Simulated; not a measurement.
The numbers below are computed, except where a source is named.
Species: Cm3+. Configuration: [Rn] 5f7.

Code: a radial shooting solver on a logarithmic mesh with Libxc functionals. Model: Dirac Kohn-Sham, LDA (Slater exchange, Perdew-Wang correlation), spin-unpolarised, spherical densities, point nucleus; open shells are shared between the two j in proportion to 2j + 1.

Energy parts (eV):
total: -853061.98
kinetic: 1073972.64
electron-nucleus: -2226984.44
Hartree: 313617.73
exchange-correlation: -13667.90

Orbitals (lengths in bohr, moments of r in powers of bohr):
| orbital | occ. | eigenvalue (eV) | <1/r> | small-component weight |
|---|---|---|---|---|
| 1s1/2 | 2 | -128573.3 | 133.3 | 1.41e-01 |
| 2s1/2 | 2 | -24430.44 | 33.99 | 3.35e-02 |
| 2p1/2 | 2 | -23586.87 | 33.84 | 3.37e-02 |
| 2p3/2 | 4 | -18847.17 | 23.94 | 2.79e-02 |
| 3s1/2 | 2 | -6270.687 | 12.29 | 1.16e-02 |
| 3p1/2 | 2 | -5888.040 | 12.17 | 1.15e-02 |
| 3p3/2 | 4 | -4783.696 | 9.542 | 9.84e-03 |
| 3d3/2 | 4 | -4189.306 | 9.449 | 9.74e-03 |
| 3d5/2 | 6 | -3970.929 | 8.945 | 9.33e-03 |
| 4s1/2 | 2 | -1656.729 | 5.270 | 4.28e-03 |
| 4p1/2 | 2 | -1482.516 | 5.153 | 4.17e-03 |
| 4p3/2 | 4 | -1188.140 | 4.247 | 3.51e-03 |
| 4d3/2 | 4 | -914.3746 | 4.074 | 3.30e-03 |
| 4d5/2 | 6 | -861.0995 | 3.896 | 3.15e-03 |
| 4f5/2 | 6 | -500.2489 | 3.647 | 2.81e-03 |
| 4f7/2 | 8 | -485.8610 | 3.580 | 2.75e-03 |
| 5s1/2 | 2 | -396.5368 | 2.374 | 1.44e-03 |
| 5p1/2 | 2 | -326.6297 | 2.259 | 1.34e-03 |
| 5p3/2 | 4 | -252.8229 | 1.917 | 1.10e-03 |
| 5d3/2 | 4 | -151.0403 | 1.697 | 8.97e-04 |
| 5d5/2 | 6 | -140.0404 | 1.627 | 8.44e-04 |
| 6s1/2 | 2 | -80.0315 | 1.001 | 3.56e-04 |
| 6p1/2 | 2 | -59.2183 | 0.8916 | 2.88e-04 |
| 6p3/2 | 4 | -46.9280 | 0.7507 | 2.15e-04 |
| 5f5/2 | 3 | -31.5032 | 1.118 | 4.28e-04 |
| 5f7/2 | 4 | -30.0744 | 1.088 | 4.09e-04 |

The highest occupied level is 5f7/2 at -30.074 eV. Summed over all electrons, <r^2> = 50.33 bohr^2, which gives a Langevin (diamagnetic) susceptibility term of -39.9 x 10^-6 cm^3/mol.

The calculation behind this needed 0.2 s of wall time on one thread (processor not recorded).
